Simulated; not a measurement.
Input (HF/def2-QZVPPD): A basis named .json is the Basis Set Exchange file of that set.

Input:
```yaml
crystal:
  periodic: [false, false, false]
  atoms:
    - {symbol: Bi, position_ang: [0.20241205, 0.09192565, 0.07165577]}
    - {symbol: F, position_ang: [-1.09530629, 0.66388195, -1.26837122]}
    - {symbol: F, position_ang: [-0.77138265, -1.51164069, 0.60754579]}
basis:
  gaussian:
    orbitals: def2-QZVPPD.json
hamiltonian:
  xc: hf
total_charge: 1
magnetization: {spin_polarized: true, initial_magnetization: 2}
```

Output:

```
WARN dft: RAYON_NUM_THREADS=1 ignored (pool sized by the plan → 1); use --threads N
Functional definition: HF
integrals: 0.11 GiB planned
1125 factors; their error is unknown
mean field: 0.95 GiB planned
mean field evaluation 1: about -11204.2892 eV, gradient 5.5e1 eV
mean field evaluation 2: about -11206.3904 eV, gradient 5.4e1 eV
mean field evaluation 4: about -11214.4117 eV, gradient 1.9e0 eV
mean field evaluation 8: about -11214.5148 eV, gradient 2.7e-1 eV
mean field evaluation 16: about -11214.7386 eV, gradient 4.3e-2 eV
mean field evaluation 32: about -11214.9093 eV, gradient 1.8e-4 eV
mean field evaluation 64: about -11211.6998 eV, gradient 2.9e1 eV
mean field evaluation 96: about -11214.4312 eV, gradient 6.3e0 eV
mean field evaluation 128: about -11211.3569 eV, gradient 1.9e0 eV
mean field evaluation 160: about -11214.7215 eV, gradient 1.3e0 eV
mean field evaluation 192: about -11213.0656 eV, gradient 2.8e0 eV
mean field evaluation 224: about -11210.9667 eV, gradient 1.6e0 eV
mean field evaluation 256: about -11207.3831 eV, gradient 2.7e1 eV
mean field evaluation 288: about -11214.7386 eV, gradient 6.8e-4 eV
mean field -11214.90933930 eV, -412.1403164806 hartree, gradient 1.5e-5 eV, S^2 2.046809; 5 other end points of the search recorded, 0 dependent functions left out
reference -11214.90933930 eV, -412.1403164806 hartree; 21, 19 occupied and 199, 201 virtual orbitals, 1125 factors
Total energy: -11214.90933930 eV, -412.1403164806 hartree
```
